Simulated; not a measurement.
C₂H₆AlF, SMILES `C[CH](F)[AlH2]`. Total charge 0; spin multiplicity 1.

| atom | x (Å) | y (Å) | z (Å) |
| --- | --- | --- | --- |
| C1 | -0.0856 | -0.0667 | 1.3026 |
| C2 | 0.0951 | -0.6332 | -0.0911 |
| F3 | 1.3513 | -1.2700 | -0.1562 |
| Al4 | -0.0471 | 0.7020 | -1.5609 |
| H5 | 0.0201 | -0.8499 | 2.0593 |
| H6 | 0.6481 | 0.7127 | 1.5251 |
| H7 | -1.0844 | 0.3683 | 1.4044 |
| H8 | -0.6505 | -1.4281 | -0.2375 |
| H9 | 1.2168 | 1.0854 | -2.4353 |
| H10 | -1.4637 | 1.3795 | -1.8106 |

(1) What are the harmonic wavenumbers in cm⁻¹ at PBE0-D4/def2-TZVP (finite differences of forces, unscaled)? (Estimate.)

(2) Is this a minimum?

(3) Give the ideal-gas thermochemistry at 298.15 K and 1 bar (rigid rotor, harmonic oscillator; point group C1, symmetry number 1).

(4) And at 400, 500, 600, 800 and 1000 K?

Answers

(1) The calculation gave: 63, 156, 203, 262, 377, 494, 566, 622, 776, 891, 967, 1051, 1132, 1252, 1331, 1393, 1467, 1500, 1911, 1938, 3000, 3035, 3107, 3115.

(2) Yes, all 24 modes are real.

(3) Zero-point energy 183.1 kJ/mol; H(298) − E = 202.5 kJ/mol; entropy 328.9 J/(mol·K), of which translation 162.9, rotation 107.1, vibration 58.9; G(298) − E = 104.5 kJ/mol. Modes under 100 cm⁻¹ are hindered rotations or soft bends, so the harmonic entropy is rough.

(4) 
| T (K) | H − E (kJ/mol) | S (J/mol/K) | G − E (kJ/mol) |
| --- | --- | --- | --- |
| 400 | 213.3 | 359.9 | 69.4 |
| 500 | 225.7 | 387.4 | 32.0 |
| 600 | 239.5 | 412.6 | -8.0 |
| 800 | 270.7 | 457.3 | -95.1 |
| 1000 | 305.5 | 496.0 | -190.6 |

Wall-clock times of runs on this molecule (10 atoms): PBE0-D4/def2-TZVP relaxation, 56 s; PBE0-D4/def2-TZVP vibrational analysis, 2.4 min. They ran on 2 threads of Arm Neoverse V1. The hosts were shared, and the program was a development build.
